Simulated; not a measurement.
`[CH3][Sn]([NH2])([OH])[F]` + H₂ → `[CH3][SnH]([NH2])[F]` + H₂O at 400 K and 1 bar (hydrogenolysis of the Sn–O bond).

Gas-phase electronic energies from the program, PBE0-D4/def2-TZVP geometries. CCSD(T)/CBS is the MP2 limit (def2-TZVPP, def2-QZVPP) plus CCSD(T) − MP2 in def2-TZVPP, frozen cores. This one scheme is used for every species. Elements past krypton have def2 core potentials. For Sn outer-core shells are correlated without core-valence functions, which leaves a few kJ/mol of doubt a bond. One conformer a species, not always the lowest.

```tsv
species	CCSD(T)/CBS energy (Eh)	H − E (kJ/mol)	S (J/(mol·K))
`[CH3][Sn]([NH2])([OH])[F]`	-485.44180	242.0	440.6
H₂	-1.17544	38.0	139.0
`[CH3][SnH]([NH2])[F]`	-410.22990	218.3	399.3
H₂O	-76.37941	69.8	198.6
```

H − E and S are ideal-gas, rigid-rotor, harmonic terms from PBE0-D4/def2-TZVP, for one conformer and one mirror image of each species. For small species the MP2-based limit differs from directly extrapolated CCSD(T) by up to some mEh (0.8 for H₂); such offsets cancel only in part. 1 Eh = 2625.50 kJ/mol, R = 8.31446 J/(mol·K).

Problem. By hand: ΔE, ΔH, ΔS and ΔG.

Solution. ΔE = (-410.22990) + (-76.37941) − (-485.44180) − (-1.17544) = 0.00793 Eh = 20.8 kJ/mol. Δ(H − E) = 218.3 + 69.8 − 242.0 − 38.0 = 8.1, so ΔH = 28.9 kJ/mol. ΔS = 399.3 + 198.6 − 440.6 − 139.0 = 18.3 J/(mol·K). ΔG = 28.9 − 400 × (18.3)/1000 = 21.6 kJ/mol.

Problem. By hand: the equilibrium constant, and the temperature at which ΔG would vanish if ΔH and ΔS stayed fixed.

Solution. log₁₀ K = −ΔG/(RT ln 10) = -2.8. ΔG = 0 at ΔH/ΔS = 1579 K, though so small a ΔS makes that figure unsure.

ΔH outweighs TΔS. A doubt of 5 kJ/mol in ΔE shifts log₁₀ K by 0.7 here. Other conformers and mirror images would add mixing entropy, several J/(mol·K) or more a flexible species. Modes under 60 cm⁻¹, often nearly free rotors, make the harmonic entropy too high. These are equilibria of isolated gas molecules and say nothing of rates. Largest T1 diagnostic: 0.013 (customary marks: 0.02 for closed shells, 0.045 for open ones).

Wall-clock times of runs on species here (2 to 11 atoms): CCSD(T)/def2-QZVPP single point (2 runs), 0.15 to 1.4 s each on 2 threads; PBE0-D4/def2-TZVPP single point (4 runs), 0.05 to 2.2 s each on 2 to 4 threads; MP2/def2-QZVPP single point (2 runs), 15 to 16 s each on 4 threads; PBE0-D4/def2-TZVP relaxation (4 runs), 0.15 to 64 s each on 2 to 4 threads; PBE0-D4/def2-TZVP vibrational analysis (4 runs), 0.15 s to 2.1 min each on 2 to 4 threads; CCSD(T)/def2-TZVPP single point (4 runs), 0.1 s to 2.9 min each on 2 to 4 threads. They ran on Arm Neoverse V1 or Intel Xeon Platinum 8488C (where recorded). Some hosts were shared with other jobs. The program was a development build.
